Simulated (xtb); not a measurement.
C4H5BFN, SMILES N#C[C@@H]1B(CC1)F. All values are semi-empirical tight-binding results from xtb (GFN2-xTB unless named), good for trends rather than for accurate numbers. Geometry optimised at GFN2-xTB. The structure was generated by enumeration; whether it is a known compound was not checked.

Optimised geometry:

Bonds (Å): N1–C2 1.144, C2–C3 1.432, C3–C4 1.560, C3–B6 1.601, C3–H8 1.093, C4–C5 1.549, C4–H9 1.088, C4–H10 1.087, C5–B6 1.576, C5–H11 1.089, C5–H12 1.089, B6–F7 1.308. Angles (°): N1–C2–C3 178.1, C2–C3–C4 113.8, C2–C3–B6 117.3, C2–C3–H8 107.8, C4–C3–B6 86.8, C4–C3–H8 113.7, B6–C3–H8 116.5, C3–C4–C5 93.9, C3–C4–H9 113.0, C3–C4–H10 112.6, C5–C4–H9 113.9, C5–C4–H10 113.8, H9–C4–H10 109.1, C4–C5–B6 88.0, C4–C5–H11 113.8, C4–C5–H12 113.1, B6–C5–H11 118.0, B6–C5–H12 116.8, H11–C5–H12 106.5, C3–B6–C5 91.3, C3–B6–F7 132.9, C5–B6–F7 135.8.
Charge 0, spin multiplicity 1.

The orbital gap is 4.15 eV. The dipole moment is 4.35 D and the zero-point energy is 53.7 kcal/mol. The G − E(el) at 298.15 K (modified RRHO) is 33.9 kcal/mol and the static polarisability (D4 model) is 58.7 bohr³. The solvation energy, GFN2-xTB/ALPB(water) is -6.7 kcal/mol and the solvation energy, GFN2-xTB/ALPB(chcl3) comes out as -8.0 kcal/mol.

Computed IR lines (harmonic; lines under 4 % of the strongest left out, lines within 3 cm⁻¹ merged):
ν (cm⁻¹): 687 (w), 766 (w), 874 (w), 1006 (m), 1092 (m), 1228 (w), 1258 (w), 1389 (vs), 2396 (s), 3021 (w), 3025 (w) (against the strongest line: vs over 80 %, s over 45 %, m over 15 %, w over 4 %, vw less)

Task: Give the atomic charges and the Wiberg bond orders between heavy atoms. (Estimate from the structure and the level; the computed values follow.)

Result: charges (e) N1 -0.25, C2 0.11, C3 -0.10, C4 -0.06, C5 -0.16, B6 0.41, F7 -0.23, H8 0.07, H9 0.05, H10 0.04, H11 0.06, H12 0.06. Bond orders N1–C2 2.82, C2–C3 1.06, C3–C4 0.95, C4–C5 1.00, C3–B6 0.93, C5–B6 1.02, B6–F7 1.14.
